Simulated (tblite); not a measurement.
Computed with GFN2-xTB (tblite): harmonic, unscaled wavenumbers at the GFN2-xTB geometry, gas phase. This tight-binding method is rough: wavenumbers can miss measured ones by several per cent, in bad cases by 10 to 20. Modes of hydrogen on germanium, phosphorus and silicon can be 10 to 20 % off. One conformer each. Thermal functions are those of the rigid rotor and harmonic oscillator, without mixing of conformers.

**Question.** Order these by their heat capacity Cp at 298.15 K, highest first (cal/(mol K)).
A. `C(PCC)C`
B. `Cl[SiH]1[SiH2][SiH2][SiH2]1`
C. `CC1=NC=NN1[SiH3]`
D. `C[S][GeH3]`
E. `CC(C)CP1(=S)CC=CC1`

**Answer.** E (47.7), B (39.4), C (30.4), A (28.6), D (21.7).

| SMILES | atoms | mass (u) | symmetry number | modes under 300 cm⁻¹ | ZPE (kcal/mol) | S translation (cal/(mol K)) | S rotation | S vibration | S | Cp |
| --- | --- | --- | --- | --- | --- | --- | --- | --- | --- | --- |
| CC(C)CP1(=S)CC=CC1 | 25 | 174.06 | 1 | 10 | 131.5 | 41.4 | 30.7 | 37.7 | 109.7 | 47.7 |
| Cl[SiH]1[SiH2][SiH2][SiH2]1 | 12 | 153.93 | 1 | 6 | 36.2 | 41.0 | 29.5 | 28.2 | 98.7 | 39.4 |
| Cc1ncnn1[SiH3] | 14 | 113.04 | 1 | 5 | 62.1 | 40.1 | 27.8 | 21.4 | 89.4 | 30.4 |
| CCPCC | 16 | 90.06 | 1 | 6 | 87.1 | 39.4 | 26.7 | 20.2 | 86.3 | 28.6 |
| C[S][GeH3] | 9 | 123.94 | 1 | 3 | 37.3 | 40.4 | 25.7 | 12.6 | 78.7 | 21.7 |

Entropies and Cp are for 298.15 K and 1 bar.

Run times: 3 of the runs behind this (GFN2-xTB harmonic vibrations; inputs of 9 to 16 atoms) took 0.24 to 0.44 s of wall time each, on one thread of various Arm Neoverse and Intel Xeon processors. The hosts were shared with other jobs.
